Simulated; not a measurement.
Reactions of C₄H₁₀Sn (`C[CH2][Sn][CH2]C`).

Program: an electronic-structure code. Geometries: PBE0-D4/def2-TZVP. ΔE: electronic, gas phase. CBS: MP2 limit from def2 TZ/QZ plus the TZ coupled-cluster correction, frozen cores. This one scheme is used for every species. DFT in def2-TZVPP. Triplets are unrestricted, without spin–orbit coupling. Elements past krypton have def2 core potentials. For In, Sn outer-core shells are correlated without core-valence functions, which leaves a few kJ/mol of doubt a bond. Scalar relativity is left out up to krypton. One conformer a species, not always the lowest.

```json
{"reaction": "`C[CH2][Sn][CH2]C` + `C[O][Sn]([OH])([F])[F]` → `C[O][Sn]([F])([F])[O]C` + `C[CH2][Sn][CH3]`", "B2PLYP (kJ/mol)": "43", "HF/CBS(def2) (kJ/mol)": "34", "CCSD/CBS(def2) (kJ/mol)": "49"}
{"reaction": "`C[CH2][Sn][CH2]C` + `O[SiH2]N[SiH2]Cl` → `CO[SiH2]N[SiH2]Cl` + `C[CH2][Sn][CH3]`", "B2PLYP (kJ/mol)": "37", "HF/CBS(def2) (kJ/mol)": "27", "CCSD/CBS(def2) (kJ/mol)": "42"}
{"reaction": "`C[CH2][Sn][CH2]C` + `[NH2][Zn][SH]` → `C[S][Zn][NH2]` + `C[CH2][Sn][CH3]`", "B2PLYP (kJ/mol)": "11", "HF/CBS(def2) (kJ/mol)": "11", "CCSD/CBS(def2) (kJ/mol)": "15"}
{"reaction": "`C[CH2][Sn][CH2]C` + H₂ → `C[CH2][Sn][CH3]` + CH₄", "B2PLYP (kJ/mol)": "-89", "HF/CBS(def2) (kJ/mol)": "-104", "CCSD/CBS(def2) (kJ/mol)": "-84"}
{"reaction": "`C[CH2][Sn][CH2]C` → `C[CH2][Sn][CH3]` + `[CH2]` (triplet)", "B2PLYP (kJ/mol)": "411", "HF/CBS(def2) (kJ/mol)": "270", "CCSD/CBS(def2) (kJ/mol)": "412"}
{"reaction": "`C[CH2][Sn][CH2]C` + CH₄ → `C[CH2][Sn][CH3]` + `CC`", "B2PLYP (kJ/mol)": "-8", "HF/CBS(def2) (kJ/mol)": "-15", "CCSD/CBS(def2) (kJ/mol)": "-5"}
{"reaction": "`C[CH2][Sn][CH2]C` + `[NH2][In]([Cl])[Cl]` → `C[CH2][Sn][Cl]` + `C[CH2][In]([NH2])[Cl]`", "B2PLYP (kJ/mol)": "-55", "HF/CBS(def2) (kJ/mol)": "-45", "CCSD/CBS(def2) (kJ/mol)": "-53"}
{"reaction": "`C[CH2][Sn][CH2]C` + `F[SiH2]N[SiH3]` → `CN([SiH3])[SiH2]F` + `C[CH2][Sn][CH3]`", "B2PLYP (kJ/mol)": "27", "HF/CBS(def2) (kJ/mol)": "27", "CCSD/CBS(def2) (kJ/mol)": "30"}
```

**Question.** Give the CCSD(T)/CBS values in the same order. (Estimate.)

**Answer.** The calculation gave: 49, 43, 15, -80, 424, -3, -52, 30 kJ/mol.

Largest T1 diagnostic: 0.015, for `[NH2][Zn][SH]`.

Wall-clock times of runs on species here (2 to 15 atoms): PBE0-D4/def2-TZVPP single point (17 runs), 0.05 to 23 s each on 2 to 4 threads, plus one NVIDIA H100 GPU for 4 of the runs; PBE0-D4/def2-TZVP vibrational analysis (12 runs), 0.15 s to 2.7 min each on 2 to 4 threads, plus one NVIDIA H100 GPU for 3 of the runs. They ran on various AMD EPYC, Arm Neoverse and Intel Xeon processors (where recorded). Some hosts and some GPUs were shared with other jobs. The program was a development build.
